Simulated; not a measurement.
Two isomers of C3H9BO: A = `[BH3-][O+]=C(C)C`, B = `CB(C)CO`.

Program: an electronic-structure code. Geometries: PBE0-D4/def2-TZVP. ΔE: electronic, gas phase. CCSD(T)/CBS is the MP2 limit (def2-TZVPP, def2-QZVPP) plus CCSD(T) − MP2 in def2-TZVPP, frozen cores. Functionals use def2-TZVPP. B3LYP here is the variant with VWN-RPA as its local correlation; programs differ in this. Each species was taken in one conformer, which may not be the lowest.

Q: Which isomer does CCSD(T)/CBS put lower? Give the gap. (An estimate is asked.)

A: the program gave: B, by 66.6 kJ/mol.

Q: Give E(B) − E(A) in kJ/mol with B3LYP, CCSD(T)/def2-TZVPP, PBE-D4, ωB97M-V, MP2/def2-TZVPP, CCSD/def2-TZVPP, r2SCAN-D4. (An estimate is asked.)

A: Computed: B3LYP -55.9, CCSD(T)/def2-TZVPP -58.8, PBE-D4 -51.6, ωB97M-V -62.6, MP2/def2-TZVPP -63.6, CCSD/def2-TZVPP -65.3, r2SCAN-D4 -56.4. None reverses the order clearly.

Largest T1 diagnostic: 0.015.

From PBE to PBE0 (25 % exact exchange), in def2-TZVPP and without D4, E(B) − E(A) moves by −13.0 kJ/mol. In def2-TZVPP, CCSD(T) changes the Hartree–Fock value by +8.1 kJ/mol (the triples alone add +6.5 kJ/mol) and MP2 changes it by +3.4 kJ/mol.

Wall times of runs on species here (14 atoms): PBE-D4/def2-TZVPP single point (2 runs), 4.4 to 12 s each; PBE0-D4/def2-TZVP vibrational analysis, 8.9 min. They ran on 4 threads of Arm Neoverse N1 or Intel Xeon at 2.5 GHz. The hosts were shared, so the times are rough. The program was a development build.
